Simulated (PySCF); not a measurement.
Cl3Ti (SMILES [Cl][Ti]([Cl])[Cl]), doublet, geometry from GFN2-xTB (such geometries of metal compounds can be far from the true shape).

PySCF was given this input:
```python
from pyscf import gto, scf, dft

mol = gto.Mole()
mol.atom = '''
    Ti   -0.07313286   -0.25894649   -0.17957005
    Cl    2.02625162   -0.11980684   -0.40106979
    Cl   -0.74536583   -0.82514572    1.74484115
    Cl   -1.18624328    1.28005978   -1.11138659
'''
mol.basis = 'cc-pvdz'
mol.spin = 1
mol.verbose = 4
mol.build()

mf = dft.UKS(mol)
mf.xc = 'b3lyp'
mf = mf.density_fit(auxbasis='def2-universal-jkfit')
mf.kernel()
```

Q: Predict the number of basis functions from DF-B3LYP/cc-pVDZ (PySCF).

A: 97

Q: Predict the nuclear repulsion energy from DF-B3LYP/cc-pVDZ.

A: 408.9610 Eh

Q: Predict the HOMO energy from DF-B3LYP/cc-pVDZ.

A: -6.88 eV

Q: Give the total energy at the level DF-B3LYP/cc-pVDZ.

A: -2230.3481 Eh

Q: What <S^2> does DF-B3LYP/cc-pVDZ give?

A: 0.754

Q: Give the Mulliken (on the basis functions themselves) charges in atom order at the level DF-B3LYP/cc-pVDZ.

A: Ti1 0.34, Cl2 -0.11, Cl3 -0.11, Cl4 -0.11

These values belong to the state on which the SCF converged, which isn't shown to be the lowest.
